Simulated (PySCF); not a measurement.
**17O chemical shifts**

PySCF 2.14 calculation with shielding tensors at PBE0/pcSseg-1 (GIAO) and structure optimised with GFN2-xTB; averaged over atoms made equivalent by symmetry, fast rotation or ring inversion, no solvent, relativity neglected, single conformer.

Shieldings were converted by a linear fit to measured shifts: 17O (scatter 10.7 ppm rms, 12.2 ppm with the 3 outliers that the fit left out vs liquid water, solution or neat liquid). A few per cent of atoms miss by over 2 rms, more outside the fitted compound classes.

**Question.** Match the shifts 587.6, 540.5, 134.5, 27.6, -8.8 ppm to `CCn1cc(C(C)=O)nn1`, `C/C=C\CO`, `CC(C)C=O`, `O=S1(=O)C=C(Cl)C(Cl)=C1`, `C=Cn1nnc(C)c1OC`.

**Answer.** 587.6: CC(C)C=O (aldehyde oxygen); 540.5: CCn1cc(C(C)=O)nn1 (ketone oxygen); 134.5: O=S1(=O)C=C(Cl)C(Cl)=C1 (S=O oxygen); 27.6: C=Cn1nnc(C)c1OC (ether oxygen); -8.8: C/C=C\CO (alcohol oxygen).

Timing: 5 timed runs behind this (PBE0/pcSseg-1 NMR shielding; inputs of 11 to 19 atoms) took 8.6 to 70 s of wall time each (median 30 s), on one thread of AMD EPYC 7R43 or Intel Xeon Platinum 8259CL (where recorded). Some hosts were shared with other jobs.
